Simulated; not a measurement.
Isolated molecules relaxed with PBE0-D4/def2-TZVP; ΔE leaves out vibrations. CCSD(T)/CBS is the MP2 limit (def2-TZVPP, def2-QZVPP) plus CCSD(T) − MP2 in def2-TZVPP, frozen cores. Functionals use def2-TZVPP. B3LYP here is the variant with VWN-RPA as its local correlation; programs differ in this. One conformer a species, not always the lowest.

Consider the formal exchange of groups at a B–C bond: `CCB(F)CC` + `C=Cc1ccccc1` → `C=CB(F)CC` + `CCc1ccccc1`.

(1) Is it downhill or uphill in electronic energy at CCSD(T)/CBS, and by how much? (Best estimate.)

(2) What do these levels give: r2SCAN-D4, PBE0-D4, B3LYP-D4, ωB97M-V, PBE, MP2/def2-TZVPP, CCSD/def2-TZVPP, CCSD(T)/def2-TZVPP, HF/def2-QZVPP, MP2/def2-QZVPP, SCS-MP2/def2-QZVPP, MP2/CBS(def2)? (An estimate is asked.)

Largest T1 diagnostic among the species: 0.012.

## Answers

(1) The calculation gave: Nearly level: ΔE = -1.1 kJ/mol.

(2) The program gave: r2SCAN-D4 5.0, PBE0-D4 3.3, B3LYP-D4 1.6, ωB97M-V -1.4, PBE 6.3, MP2/def2-TZVPP -2.0, CCSD/def2-TZVPP -3.1, CCSD(T)/def2-TZVPP -2.4, HF/def2-QZVPP -5.1, MP2/def2-QZVPP -1.2, SCS-MP2/def2-QZVPP -2.8, MP2/CBS(def2) -0.7 kJ/mol.

Wall-clock times of runs on species here: CCSD(T)/def2-TZVPP single point (4 runs), 12 s to 19 min each. They ran on 2 to 4 threads of various AMD EPYC, Arm Neoverse and Intel Xeon processors (where recorded), plus one NVIDIA H100 GPU for 2 of the runs. Some shared hosts and GPUs; development build.
